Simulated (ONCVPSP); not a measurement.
Cutoff test, neptunium (Np), ONCV

ONCVPSP 4.0.1 input, shortened (lines: element, Z, core and valence counts, functional; n l f; lmax; l rc ep ncon nbas qcut; lloc lpopt rc5 dvloc0; l nproj debl; icmod fcfact rcfact), LDA (Perdew-Wang 92), scalar-relativistic:

```
  Np 93.00   13    5  -001012      upf
    1    0    2.00
    2    0    2.00
    2    1    6.00
    3    0    2.00
    3    1    6.00
    3    2   10.00
    4    0    2.00
    4    1    6.00
    4    2   10.00
    4    3   14.00
    5    0    2.00
    5    1    6.00
    5    2   10.00
    5    3    4.00
    6    0    2.00
    6    1    6.00
    6    2    1.00
    7    0    2.00
    3
    0    2.10    0.00    5    9    5.00
    1    2.15    0.00    5    9    5.30
    2    3.75    0.00    4    9    3.60
    3    1.40    0.00    4    8   13.50
    4    5    1.30    1.00
    0    2    2.40
    1    1    3.80
    2    2    1.10
    3    2    1.10
    3    2.75    1.45
```

Task: For each optimised wave give the share of its norm inside rc, the residual kinetic energy above qcut (Ha) and the cutoffs (Ha) for errors of 10, 1, 0.1 and 0.01 mHa per electron.

Result:

| wave | norm inside rc | residual KE | 10 mHa | 1 mHa | 0.1 mHa | 0.01 mHa |
| --- | --- | --- | --- | --- | --- | --- |
| 6s | 0.919 | 5.4e-04 | 9.1 | 11.8 | 41.7 | 52.5 |
| 7s | 0.056 | 1.9e-04 | 7.4 | 10.7 | 14.7 | 35.3 |
| 6p | 0.764 | 3.1e-04 | 9.0 | 12.4 | 30.2 | 55.0 |
| 6d | 0.713 | 2.7e-06 | 3.2 | 4.4 | 5.2 | 6.0 |
| d projector 2 | 0.330 | 4.9e-05 | 4.2 | 5.3 | 6.5 | 8.8 |
| 5f | 0.593 | 5.5e-08 | 47.7 | 59.2 | 68.7 | 76.3 |
| f projector 2 | 0.110 | 1.7e-08 | 42.2 | 55.4 | 66.1 | 74.6 |

The occupied waves need 59 Ha and 69 Ha for 1 and 0.1 mHa. Note: ghosts flagged at negative energy: s at -92.7 eV, p at -30.4 eV, d at -6967.5 eV; no localised positive-energy state flagged. A true bound ghost makes a file unfit for plane-wave use. 2 of 4 tests not solved or not reliable.

Run time: the ONCVPSP run behind this took 7.5 s of wall time on one thread (processor not recorded).
